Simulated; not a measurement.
**Nudged elastic band run: FH4OPSi**

The input (input.yaml):

```yaml
crystal:
  periodic: [false, false, false]
  atoms:
    - { symbol: F, position_ang: [-1.864754, 1.756419, -0.530592] }
    - { symbol: Si, position_ang: [-0.417245, 1.174781, 0.004951] }
    - { symbol: O, position_ang: [-0.517861, -0.525073, -0.343878] }
    - { symbol: P, position_ang: [0.985764, -1.283843, 0.197919] }
    - { symbol: H, position_ang: [0.685843, 1.834541, -0.71109] }
    - { symbol: H, position_ang: [-0.264793, 1.449252, 1.442392] }
    - { symbol: H, position_ang: [0.337691, -2.377201, 0.865848] }
    - { symbol: H, position_ang: [1.147555, -2.086076, -0.98135] }
magnetization:
  spin_polarized: true
basis:
  gaussian: { orbitals: STO-3G }
hamiltonian:
  xc: pbe
  dispersion: d4
neb:
  order_check: false
  images: 5
  f_tol: 0.05
  max_iterations: 60
  final_atoms:
    - { symbol: F, position_ang: [-0.1728256, 1.91592801, -0.68539817] }
    - { symbol: Si, position_ang: [-0.09928794, 1.29412009, 1.03282753] }
    - { symbol: O, position_ang: [-0.38007205, -0.22433829, -0.11242591] }
    - { symbol: P, position_ang: [1.15866501, -1.12220383, -0.32546767] }
    - { symbol: H, position_ang: [-0.33535248, 0.70572834, -0.87017136] }
    - { symbol: H, position_ang: [-1.60124497, 1.42296645, 1.16190985] }
    - { symbol: H, position_ang: [0.97531996, -1.9001015, 0.86102913] }
    - { symbol: H, position_ang: [0.54699808, -2.14929927, -1.11810339] }
  initial_path:
    images:
      - { positions_ang: [[-1.864754, 1.756419, -0.530592], [-0.417245, 1.174781, 0.004951], [-0.517861, -0.525073, -0.343878], [0.985764, -1.283843, 0.197919], [0.685843, 1.834541, -0.71109], [-0.264793, 1.449252, 1.442392], [0.337691, -2.377201, 0.865848], [1.147555, -2.086076, -0.98135]] }
      - { positions_ang: [[-1.74879906, 1.83043839, -0.4985614], [-0.38696546, 1.19673946, 0.07027763], [-0.40177859, -0.41605486, -0.4350315], [1.03118373, -1.22482518, 0.14167034], [0.53032526, 1.54766188, -0.77886121], [-0.38308422, 1.3095699, 1.50953063], [0.33063796, -2.19787332, 0.90380472], [1.12068039, -2.10285626, -0.96862921]] }
      - { positions_ang: [[-1.63284413, 1.90445778, -0.46653079], [-0.35668592, 1.21869792, 0.13560425], [-0.28569618, -0.30703672, -0.526185], [1.07660346, -1.16580737, 0.08542169], [0.37480751, 1.26078276, -0.84663242], [-0.50137544, 1.16988779, 1.57666926], [0.32358492, -2.01854563, 0.94176144], [1.09380578, -2.11963653, -0.95590843]] }
      - { positions_ang: [[-1.51688919, 1.97847717, -0.43450019], [-0.32640637, 1.24065638, 0.20093088], [-0.16961377, -0.19801858, -0.61733849], [1.12202319, -1.10678955, 0.02917303], [0.21928977, 0.97390363, -0.91440363], [-0.61966667, 1.03020569, 1.6438079], [0.31653187, -1.83921795, 0.97971815], [1.06693116, -2.13641679, -0.94318764]] }
      - { positions_ang: [[-1.06886799, 1.95762745, -0.51813285], [-0.25070023, 1.25847761, 0.47822976], [-0.23976653, -0.20679182, -0.4490343], [1.13423713, -1.11192764, -0.08904053], [0.03440902, 0.88451187, -0.89965954], [-0.94685943, 1.16112594, 1.48317521], [0.5361279, -1.85951247, 0.94015514], [0.89362014, -2.14071095, -1.00149289]] }
      - { positions_ang: [[-0.6208468, 1.93677773, -0.60176551], [-0.17499408, 1.27629885, 0.75552865], [-0.30991929, -0.21556505, -0.28073011], [1.14645107, -1.11706573, -0.2072541], [-0.15047173, 0.79512011, -0.88491545], [-1.2740522, 1.29204619, 1.32254253], [0.75572393, -1.87980699, 0.90059213], [0.72030911, -2.14500511, -1.05979814]] }
      - { positions_ang: [[-0.1728256, 1.91592801, -0.68539817], [-0.09928794, 1.29412009, 1.03282753], [-0.38007205, -0.22433829, -0.11242591], [1.15866501, -1.12220383, -0.32546767], [-0.33535248, 0.70572834, -0.87017136], [-1.60124497, 1.42296645, 1.16190985], [0.97531996, -1.9001015, 0.86102913], [0.54699808, -2.14929927, -1.11810339]] }
```

Run as:

```bash
$ dft run input.yaml --threads 1 --pin off --max-ram 2048MiB --backend cpu --events-out ev --progress --plain --runs-dir out
```

Output, in part (warnings, iteration lines, the closing report on the highest movable image, with atoms numbered from 0):

```
NEB end point (image 0): max|allowed force component| = 8.648e-3 eV/Å (the criterion of neb.relax_end_points is 1.000e-2)
NEB end point (image 6): max|allowed force component| = 1.813e-2 eV/Å (the criterion of neb.relax_end_points is 1.000e-2)
NEB iter   1: max|band force component| = 1.351e1 eV/Å  barrier→ = 7.2391 eV  barrier← = 6.1024 eV  Δτ_max = 0.1936 Å  (170 SCF iters)
NEB iter   2: max|band force component| = 6.120e0 eV/Å  barrier→ = 4.3491 eV  barrier← = 3.2124 eV  Δτ_max = 0.1975 Å  (138 SCF iters)
NEB iter   3: max|band force component| = 2.300e0 eV/Å  barrier→ = 3.2950 eV  barrier← = 2.1583 eV  Δτ_max = 0.1380 Å  (144 SCF iters)
NEB iter   4: max|band force component| = 6.627e-1 eV/Å  barrier→ = 3.2648 eV  barrier← = 2.1281 eV  Δτ_max = 0.0902 Å  (138 SCF iters)
NEB iter   5: max|band force component| = 7.961e-1 eV/Å  barrier→ = 3.2174 eV  barrier← = 2.0807 eV  Δτ_max = 0.0458 Å  (131 SCF iters)
NEB iter   6: max|band force component| = 6.881e-1 eV/Å  barrier→ = 3.1258 eV  barrier← = 1.9891 eV  Δτ_max = 0.0905 Å  (132 SCF iters)
NEB iter   7: max|band force component| = 8.294e-1 eV/Å  barrier→ = 2.9181 eV  barrier← = 1.7814 eV  Δτ_max = 0.1787 Å  (132 SCF iters)
NEB iter   8: max|band force component| = 1.778e0 eV/Å  barrier→ = 2.5976 eV  barrier← = 1.4609 eV  Δτ_max = 0.0892 Å  (139 SCF iters)
NEB iter   9: max|band force component| = 1.077e0 eV/Å  barrier→ = 2.4857 eV  barrier← = 1.3490 eV  Δτ_max = 0.1800 Å  (133 SCF iters)
NEB iter  10: max|band force component| = 2.773e0 eV/Å  barrier→ = 2.4274 eV  barrier← = 1.2907 eV  Δτ_max = 0.0889 Å  (136 SCF iters)
NEB iter  11: max|band force component| = 5.126e-1 eV/Å  barrier→ = 2.3224 eV  barrier← = 1.1857 eV  Δτ_max = 0.1797 Å  (127 SCF iters)
NEB iter  12: max|band force component| = 1.729e0 eV/Å  barrier→ = 2.5705 eV  barrier← = 1.4338 eV  CI = image 2  Δτ_max = 0.1814 Å  (141 SCF iters)
NEB iter  13: max|band force component| = 1.524e0 eV/Å  barrier→ = 2.5835 eV  barrier← = 1.4468 eV  CI = image 2  Δτ_max = 0.2000 Å  (140 SCF iters)
NEB iter  14: max|band force component| = 5.747e-1 eV/Å  barrier→ = 2.7154 eV  barrier← = 1.5787 eV  CI = image 2  Δτ_max = 0.1618 Å  (136 SCF iters)
NEB iter  15: max|band force component| = 4.277e-1 eV/Å  barrier→ = 2.7348 eV  barrier← = 1.5981 eV  CI = image 2  Δτ_max = 0.1017 Å  (139 SCF iters)
NEB iter  16: max|band force component| = 2.252e-1 eV/Å  barrier→ = 2.7027 eV  barrier← = 1.5660 eV  CI = image 2  Δτ_max = 0.1765 Å  (132 SCF iters)
NEB iter  17: max|band force component| = 6.226e-1 eV/Å  barrier→ = 2.6931 eV  barrier← = 1.5564 eV  CI = image 2  Δτ_max = 0.0885 Å  (135 SCF iters)
NEB iter  18: max|band force component| = 6.035e-1 eV/Å  barrier→ = 2.6862 eV  barrier← = 1.5495 eV  CI = image 2  Δτ_max = 0.0708 Å  (131 SCF iters)
NEB iter  19: max|band force component| = 1.741e-1 eV/Å  barrier→ = 2.6841 eV  barrier← = 1.5474 eV  CI = image 2  Δτ_max = 0.0880 Å  (132 SCF iters)
NEB iter  20: max|band force component| = 1.377e-1 eV/Å  barrier→ = 2.6835 eV  barrier← = 1.5468 eV  CI = image 2  Δτ_max = 0.0882 Å  (134 SCF iters)
NEB iter  21: max|band force component| = 1.737e-1 eV/Å  barrier→ = 2.6834 eV  barrier← = 1.5467 eV  CI = image 2  Δτ_max = 0.0445 Å  (125 SCF iters)
NEB iter  22: max|band force component| = 1.569e-1 eV/Å  barrier→ = 2.6834 eV  barrier← = 1.5467 eV  CI = image 2  Δτ_max = 0.0442 Å  (125 SCF iters)
NEB iter  23: max|band force component| = 8.870e-2 eV/Å  barrier→ = 2.6834 eV  barrier← = 1.5467 eV  CI = image 2  Δτ_max = 0.0442 Å  (126 SCF iters)
NEB iter  24: max|band force component| = 9.198e-2 eV/Å  barrier→ = 2.6834 eV  barrier← = 1.5467 eV  CI = image 2  Δτ_max = 0.0222 Å  (127 SCF iters)
NEB iter  25: max|band force component| = 7.235e-2 eV/Å  barrier→ = 2.6834 eV  barrier← = 1.5467 eV  CI = image 2  Δτ_max = 0.0222 Å  (128 SCF iters)
NEB iter  26: max|band force component| = 8.031e-2 eV/Å  barrier→ = 2.6834 eV  barrier← = 1.5467 eV  CI = image 2  Δτ_max = 0.0222 Å  (125 SCF iters)
NEB iter  27: max|band force component| = 1.020e-1 eV/Å  barrier→ = 2.6834 eV  barrier← = 1.5467 eV  CI = image 2  Δτ_max = 0.0221 Å  (124 SCF iters)
NEB iter  28: max|band force component| = 1.414e-1 eV/Å  barrier→ = 2.6834 eV  barrier← = 1.5467 eV  CI = image 2  Δτ_max = 0.0442 Å  (116 SCF iters)
NEB iter  29: max|band force component| = 2.352e-1 eV/Å  barrier→ = 2.6834 eV  barrier← = 1.5467 eV  CI = image 2  Δτ_max = 0.0882 Å  (118 SCF iters)
NEB iter  30: max|band force component| = 4.229e-1 eV/Å  barrier→ = 2.6834 eV  barrier← = 1.5467 eV  CI = image 2  Δτ_max = 0.0886 Å  (117 SCF iters)
NEB iter  31: max|band force component| = 6.153e-1 eV/Å  barrier→ = 2.6834 eV  barrier← = 1.5467 eV  CI = image 2  Δτ_max = 0.0883 Å  (117 SCF iters)
NEB iter  32: max|band force component| = 6.356e-1 eV/Å  barrier→ = 2.6834 eV  barrier← = 1.5467 eV  CI = image 2  Δτ_max = 0.1768 Å  (113 SCF iters)
NEB iter  33: max|band force component| = 5.871e-1 eV/Å  barrier→ = 2.6834 eV  barrier← = 1.5467 eV  CI = image 2  Δτ_max = 0.1780 Å  (120 SCF iters)
NEB iter  34: max|band force component| = 3.850e-1 eV/Å  barrier→ = 2.6834 eV  barrier← = 1.5467 eV  CI = image 2  Δτ_max = 0.1764 Å  (113 SCF iters)
NEB iter  35: max|band force component| = 3.532e-1 eV/Å  barrier→ = 2.6834 eV  barrier← = 1.5467 eV  CI = image 2  Δτ_max = 0.1995 Å  (116 SCF iters)
NEB iter  36: max|band force component| = 2.888e-1 eV/Å  barrier→ = 2.6834 eV  barrier← = 1.5467 eV  CI = image 2  Δτ_max = 0.2000 Å  (116 SCF iters)
NEB iter  37: max|band force component| = 4.778e-1 eV/Å  barrier→ = 2.6834 eV  barrier← = 1.5467 eV  CI = image 2  Δτ_max = 0.1014 Å  (121 SCF iters)
NEB iter  38: max|band force component| = 4.501e-1 eV/Å  barrier→ = 2.6834 eV  barrier← = 1.5467 eV  CI = image 2  Δτ_max = 0.1010 Å  (112 SCF iters)
NEB iter  39: max|band force component| = 4.149e-1 eV/Å  barrier→ = 2.6834 eV  barrier← = 1.5467 eV  CI = image 2  Δτ_max = 0.1005 Å  (112 SCF iters)
NEB iter  40: max|band force component| = 3.564e-1 eV/Å  barrier→ = 2.6834 eV  barrier← = 1.5467 eV  CI = image 2  Δτ_max = 0.0501 Å  (113 SCF iters)
NEB iter  41: max|band force component| = 1.928e-1 eV/Å  barrier→ = 2.6834 eV  barrier← = 1.5467 eV  CI = image 2  Δτ_max = 0.0500 Å  (113 SCF iters)
NEB iter  42: max|band force component| = 1.292e-1 eV/Å  barrier→ = 2.6834 eV  barrier← = 1.5467 eV  CI = image 2  Δτ_max = 0.0502 Å  (108 SCF iters)
NEB iter  43: max|band force component| = 8.851e-2 eV/Å  barrier→ = 2.6834 eV  barrier← = 1.5467 eV  CI = image 2  Δτ_max = 0.0501 Å  (109 SCF iters)
NEB iter  44: max|band force component| = 9.259e-2 eV/Å  barrier→ = 2.6834 eV  barrier← = 1.5467 eV  CI = image 2  Δτ_max = 0.0250 Å  (115 SCF iters)
NEB iter  45: max|band force component| = 5.451e-2 eV/Å  barrier→ = 2.6834 eV  barrier← = 1.5467 eV  CI = image 2  Δτ_max = 0.0250 Å  (114 SCF iters)
NEB iter  46: max|band force component| = 1.952e-2 eV/Å  barrier→ = 2.6834 eV  barrier← = 1.5467 eV  CI = image 2  Δτ_max = 0.0000 Å  (239 SCF iters)
Total energy: -21714.81908825 eV, -798.0048826603 hartree
Atom 0 at    -2.032061     1.453893    -0.088514 Å, force     0.000003     0.000004    -0.000003 eV/Å
Atom 1 at    -0.379595     1.545197     0.104854 Å, force     0.000002    -0.000009     0.000001 eV/Å
Atom 2 at     0.083481    -0.079108    -0.819071 Å, force    -0.000004    -0.000008     0.000002 eV/Å
Atom 3 at     1.028707    -1.233875     0.171325 Å, force     0.000002     0.000009     0.000003 eV/Å
Atom 4 at     0.732293     1.155204    -0.963194 Å, force    -0.000001     0.000012     0.000000 eV/Å
Atom 5 at    -0.188706     1.141879     1.528360 Å, force     0.000001    -0.000001    -0.000000 eV/Å
Atom 6 at    -0.123995    -1.774254     0.831797 Å, force     0.000002    -0.000005    -0.000006 eV/Å
Atom 7 at     0.972077    -2.266138    -0.821357 Å, force    -0.000004    -0.000003     0.000002 eV/Å
Dipole moment:     0.149970    -0.100499     0.017006 e Å
```

It converged. The profile has 2 maxima (images 2, 4) with wells between them (image 3): this band takes more than one step, which may be the mechanism or a detour left from its start path. Neighbouring images differ by up to 2.4 eV, so the band resolves the path poorly. A vibrational analysis at the climbing image gives one clearly imaginary mode, 1076i cm⁻¹: a first-order saddle point. The orbitals stay closed-shell, which can raise the energy where a bond breaks towards radicals; this wasn't checked here. Limits of this set-up: minimal basis.

Final band (atoms are numbered from 1 in the order of the input):

```csv
image,path coordinate (Å),energy (kcal/mol),Si2–H5 (Å)
0,0.00,0.0,1.47
1,0.97,6.6,1.46
2,1.94,61.9,1.59
3,4.64,36.1,2.50
4,7.35,43.7,2.48
5,10.05,28.2,2.02
6,12.74,26.2,2.01
```

Run time: 7.9 min on 1 thread of Intel(R) Xeon(R) Processor @ 2.70GHz, with other jobs on the host, peak memory 0.12 GiB.
